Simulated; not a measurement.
Reactions of C2H6FGaO, SMILES `C[CH2][Ga]([OH])[F]`.

Computed with an electronic-structure code on PBE0-D4/def2-TZVP structures; ΔE is electronic, products minus reactants. CCSD(T)/CBS adds triple-zeta CCSD(T) − MP2 to the extrapolated MP2 energy (def2 sets, frozen cores). This one scheme is used for every species, atoms too. DFT in def2-TZVPP. No spin–orbit coupling; open shells (•) take unrestricted orbitals. Spin–orbit coupling would lower the free atoms: a little for C, F, O; clearly for Ga. For Br, Ga outer-core shells are correlated without core-valence functions, so the limit isn't a true one: a few kJ/mol of doubt a bond, and 10 to 20 or more in all where bonds break to atoms. Scalar relativity is left out up to krypton. One conformer a species, not always the lowest. Close contacts that the SMILES don't draw, and that count in the energies: S···Al 2.51 Å in `CC[SiH]([AlH2])S`.

```csv
reaction,CCSD(T)/CBS(def2) (kJ/mol)
`C[CH2][Ga]([OH])[F]` + H₂O → `O[CH2][Ga]([OH])[F]` + CH₄,66
`C[CH2][Ga]([OH])[F]` → `[OH][GaH][F]` + `C=C`,139
`C[CH2][Ga]([OH])[F]` + H₂S → `[OH][Ga]([F])[SH]` + `CC`,-95
`C[CH2][Ga]([OH])[F]` + SiH₄ → `[OH][Ga]([F])[CH2][SiH3]` + CH₄,-65
`C[CH2][Ga]([OH])[F]` + H₂S → `C[CH2][Ga]([F])[SH]` + H₂O,-38
`C[CH2][Ga]([OH])[F]` + H₂O → `C[CH2][Ga]([OH])[OH]` + H–F,26
`C[CH2][Ga]([OH])[F]` → 2 C• + F• + Ga• + 6 H• + O•,?
`C[CH2][Ga]([OH])[F]` + `O[Si](O)(O)S` → `CCS[Si](O)(O)O` + `[OH][GaH][F]`,40
`C[CH2][Ga]([OH])[F]` + HBr → `[OH][Ga]([F])[Br]` + `CC`,?
`C[CH2][Ga]([OH])[F]` + `[AlH2][SiH2]S` → `CC[SiH]([AlH2])S` + `[OH][GaH][F]`,?
```

(1) Fill in the missing values. (Estimate.)

Largest T1 diagnostic: 0.015, for `[OH][GaH][F]`.

Answers

(1) The program gave: `C[CH2][Ga]([OH])[F]` → 2 C• + F• + Ga• + 6 H• + O•: +4107.3 kJ/mol; `C[CH2][Ga]([OH])[F]` + HBr → `[OH][Ga]([F])[Br]` + `CC`: -123.4 kJ/mol; `C[CH2][Ga]([OH])[F]` + `[AlH2][SiH2]S` → `CC[SiH]([AlH2])S` + `[OH][GaH][F]`: -12.7 kJ/mol.

Wall-clock times of runs on species here (2 to 15 atoms): PBE0-D4/def2-TZVPP single point (20 runs), 0.15 to 7 s each on 2 to 4 threads, plus one NVIDIA H100 GPU for one of the runs; PBE0-D4/def2-TZVP relaxation (20 runs), 0.6 s to 3 min each on 2 to 4 threads, plus one NVIDIA H100 GPU for one of the runs. They ran on various AMD EPYC and Arm Neoverse processors (where recorded). Some hosts and some GPUs were shared with other jobs. The program was a development build.
